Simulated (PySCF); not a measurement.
**Löwdin shares of the frontier orbitals**

Species: C5H8O2S.
SMILES with atom numbers: `[CH2:1]=[CH:2]/[CH:3]=[CH:4]/[S:5]([CH3:6])(=[O:7])=[O:8]` (hydrogens: H9, H10 on C1; H11 on C2; H12 on C3; H13 on C4; H14, H15, H16 on C6)

Structure used (PBE0-D3(BJ)/def2-SVP), in Å, numbered top down from 1:
```xyz
16
C5H8O2S angstrom
C      3.2186   -0.6879    0.5860
C      1.9649   -0.4659    1.0055
C      0.9138    0.0084    0.1267
C     -0.3480    0.2518    0.5082
S     -1.4891    0.9341   -0.6563
C     -2.7107   -0.3476   -0.8767
O     -0.7939    1.1031   -1.9316
O     -2.1565    2.0588   -0.0083
H      3.5071   -0.5166   -0.4556
H      3.9943   -1.0443    1.2675
H      1.7006   -0.6417    2.0541
H      1.1626    0.1929   -0.9258
H     -0.7277    0.1357    1.5273
H     -3.1808   -0.5711    0.0894
H     -3.4517    0.0805   -1.5662
H     -2.2367   -1.2329   -1.3177
```

Computed, not measured: PySCF 2.14.0, density-fitted response routines, TDDFT CAM-B3LYP/def2-SVPD, vertical, gas phase, core orbitals frozen in the response.

Frontier orbitals with the atoms that hold most of them (Löwdin shares over 4%, at most four atoms; ? is withheld):

```csv
orbital,ε (eV),atoms
HOMO-3,-10.67,"O7 46%, O8 34%, S5 10%"
HOMO-2,-10.15,"O8 43%, O7 41%, S5 6%"
HOMO-1,-9.87,?
HOMO,-8.90,"C1 24%, C4 24%, C2 19%, C3 15%"
LUMO,-0.90,?
LUMO+1,0.95,"S5 30%, C6 10%, H14 10%, H13 9%"
LUMO+2,1.43,"C1 31%, S5 16%, H10 12%, H9 10%"
```

Task: Which atoms hold the HOMO-1, and with what shares?

Result: O8 (bonded to S) 32%; O7 (bonded to S) 23%; C6 (bonded to S and 3 H) 14%; S5 (bonded to 2 C and 2 O) 13%. By element: oxygen 55%, carbon 14% or more, sulfur 13%.

Task: Give the leading atoms of the LUMO.

Result: C1 (bonded to C and 2 H) 23%; C4 (bonded to C, S and H) 22%; C3 (bonded to 2 C and H) 20%; C2 (bonded to 2 C and H) 14%.

Task: How does S1 compare with the orbital gap of 8.00 eV?

Result: S1 is at 5.59 eV (f = 0.773), 2.41 eV below the gap, made of HOMO→LUMO (94%). Without the coupling terms of the response equations the lowest excitation would equal the gap.

Task: One configuration dominates each of S1, S2 and S3. Which, and how do the shares of the two leading atoms of either orbital change from the occupied to the empty one?

Result: 
- S1 (5.59 eV, f 0.773), HOMO→LUMO (94%): C1 24% → 23%, C4 24% → 22%
- S2 (5.92 eV, f 0.067), HOMO-1→LUMO (89%): O8 32% → at most 14%, O7 23% → at most 14%, C1 at most 13% → 23%, C4 at most 13% → 22%
- S3 (6.44 eV, f 0.043), HOMO-2→LUMO (91%): O8 43% → at most 14%, O7 41% → at most 14%, C1 at most 4% → 23%, C4 at most 4% → 22%

The run took 4.5 min wall on Arm Neoverse V1, one thread (shared host).

One conformer stands for the species.
